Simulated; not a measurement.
Calculated with an electronic-structure code (gas phase, PBE0-D4/def2-TZVP geometries, no zero-point term in ΔE). CBS: MP2 limit from def2 TZ/QZ plus the TZ coupled-cluster correction, frozen cores. Functionals use def2-TZVPP. B3LYP here is the variant with VWN-RPA as its local correlation; programs differ in this. HSE06 is defined as in plane-wave codes. For Ga, Ge outer-core shells are correlated without core-valence functions, which leaves a few kJ/mol of doubt a bond. Scalar relativity is left out up to krypton. One conformer a species, not always the lowest.

Reaction (redistribution): `[AlH2][SiH2][GeH3]` + `CN[SiH2][GaH2]` → `[AlH2][SiH2][SiH2][GaH2]` + `C[NH][GeH3]`

| level | ΔE (eV) |
| --- | --- |
| LDA (SPW92) | 0.43 |
| B3LYP-D4 | 0.47 |
| ωB97X-V | 0.46 |
| r2SCAN0 | 0.46 |
| HSE06 | 0.43 |
| LC-ωPBE | 0.47 |
| MP2/def2-QZVPP | 0.45 |
| CCSD/CBS(def2) | 0.47 |

Q: What does CCSD(T)/CBS give? (Best estimate.)

A: The calculation gave: +0.45 eV. The listed levels differ from it by -0.02, 0.02, 0.01, 0.01, -0.02, 0.02, 0.00, 0.02 eV.

Largest T1 diagnostic among the species: 0.014.

From BLYP to BHLYP (50 % exact exchange), in def2-TZVPP and without D4, ΔE moves by +0.06 eV. In def2-TZVPP, CCSD(T) changes the Hartree–Fock value by −0.11 eV (the triples alone add −0.03 eV) and MP2 changes it by −0.09 eV. Leaving LDA and LC-ωPBE aside and taking each functional with its dispersion term where it has one, the values, not all of them listed here, spread over 0.14 eV, from revPBE-D4 to CAM-B3LYP-D4. LDA lies +0.03 eV from PBE without D4.

CCSD(T)/CBS has its own doubt, a few kJ/mol and more with outer-core shells, so smaller differences from it don't rank the levels.

Wall-clock times of runs on species here (10 to 12 atoms): revPBE-D4/def2-TZVPP single point (4 runs), 2.7 to 3.2 s each on 2 to 4 threads; PBE0-D4/def2-TZVP vibrational analysis (4 runs), 1.7 to 3.9 min each on 2 to 4 threads, plus one NVIDIA H100 GPU for one of the runs. They ran on various AMD EPYC and Arm Neoverse processors (where recorded). Some hosts and some GPUs were shared, and the program was a development build.
